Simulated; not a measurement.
Fe14+, 12 electrons, occupied as [Ne] 3s2 (the NIST ground configuration).

All-electron calculation, Dirac Kohn-Sham, relativistic LDA (MacDonald-Vosko exchange, VWN5 correlation), spin-unpolarised, spherical densities, finite nucleus; Fermi nuclear charge, rms radius 3.7377 fm. Program: a radial shooting solver on a logarithmic mesh with Libxc functionals.

Energy parts (hartree):
| part | energy |
|---|---|
| total | -1180.00975 |
| kinetic | 1195.56070 |
| electron-nucleus | -2611.20203 |
| Hartree | 275.09052 |
| exchange-correlation | -39.45894 |

Orbitals (lengths in bohr, moments of r in powers of bohr):
| orbital | occ. | eigenvalue (hartree) | <r^4> | <1/r> | small-component weight |
|---|---|---|---|---|---|
| 1s1/2 | 2 | -272.3946 | 0.00005485 | 25.90 | 8.69e-03 |
| 2s1/2 | 2 | -45.66412 | 0.01167 | 5.632 | 1.64e-03 |
| 2p1/2 | 2 | -41.74766 | 0.008448 | 5.584 | 1.62e-03 |
| 2p3/2 | 4 | -41.27845 | 0.008802 | 5.486 | 1.60e-03 |
| 3s1/2 | 2 | -16.21330 | 0.4105 | 2.130 | 5.27e-04 |

The highest occupied level is 3s1/2 at -441.19 eV. Summed over all electrons, <r^2> = 1.627 bohr^2, which gives a Langevin (diamagnetic) susceptibility term of -1.29 x 10^-6 cm^3/mol. The electron density at the nucleus is 1.507e+04 e/bohr^3.

Time and hardware: the run behind this needed 0.05 s of wall time on one thread (processor not recorded).
